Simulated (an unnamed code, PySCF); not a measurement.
System: AsH, charge 0, multiplicity 3. SMILES: [AsH]
Structure (B3LYP-D3(BJ)/def2-TZVP (unnamed code) minimum search):
```
As
H 1 1.5355
```
Charge 0, spin multiplicity 3.

Wanted: vertical ionisation energy (to the doublet state of charge +1; each state is the SCF solution reached for its spin), in eV. Frozen core in correlated methods unless marked; unrestricted references for open shells; no spin-orbit coupling. Frozen are the shells of the preceding noble gas and the d and f shells that filled before the atom's block. No relativistic terms. CBS marks a two-point X^-3 extrapolation of the correlation energy; Hartree-Fock from the larger set. The bracket is a focal-point correction in the basis named.

| level | program | vertical ionisation energy (eV) | minus last row |
|---|---|---|---|
| HF/aug-cc-pVTZ | unnamed code | 9.22 | -0.48 |
| HF/def2-TZVPPD | unnamed code | 9.22 | -0.48 |
| HF/aug-cc-pVQZ | unnamed code | 9.22 | -0.48 |
| B3LYP/def2-TZVPD | unnamed code | 9.69 | -0.01 |
| BHLYP/def2-TZVPD | unnamed code | 9.60 | -0.10 |
| M06-2X/def2-TZVPD | PySCF | 9.65 | -0.05 |
| CAM-B3LYP/def2-TZVPD | unnamed code | 9.70 | 0.00 |
| MP2/aug-cc-pVTZ | unnamed code | 9.65 | -0.05 |
| MP2/def2-TZVPPD | unnamed code | 9.63 | -0.07 |
| MP2/aug-cc-pVQZ | unnamed code | 9.68 | -0.02 |
| MP2/def2-QZVPPD | unnamed code | 9.67 | -0.03 |
| RI-MP2/aug-cc-pVQZ | unnamed code | 9.68 | -0.02 |
| SCS-MP2/def2-QZVPPD | unnamed code | 9.53 | -0.17 |
| CCSD/aug-cc-pVDZ | unnamed code | 9.52 | -0.18 |
| CCSD/def2-TZVPPD | unnamed code | 9.60 | -0.10 |
| CCSD(T)/aug-cc-pVDZ | unnamed code | 9.54 | -0.16 |
| CCSD(T)/aug-cc-pVQZ | unnamed code | 9.68 | -0.02 |
| RI-MP2/CBS(aug-cc-pVTZ,aug-cc-pVQZ)+[CCSD(T)-MP2]/aug-cc-pVTZ | unnamed code | 9.70 | 0.00 |
| RI-MP2/CBS(aug-cc-pVTZ,aug-cc-pVQZ)+[CCSD(T)-MP2]/aug-cc-pVQZ | unnamed code | 9.70 | 0.00 |
| CCSD(T)/CBS(def2-TZVPPD,def2-QZVPPD) | unnamed code | 9.70 | 0.00 |
| CCSD(T)/CBS(aug-cc-pVTZ,aug-cc-pVQZ) | unnamed code | 9.70 | 0.00 |

For comparison, minus the highest occupied orbital energy (PySCF): 5.89 eV at BP86/def2-TZVPD, 9.93 eV at HF/def2-TZVPD, 5.96 eV at M06-L/def2-TZVPD.
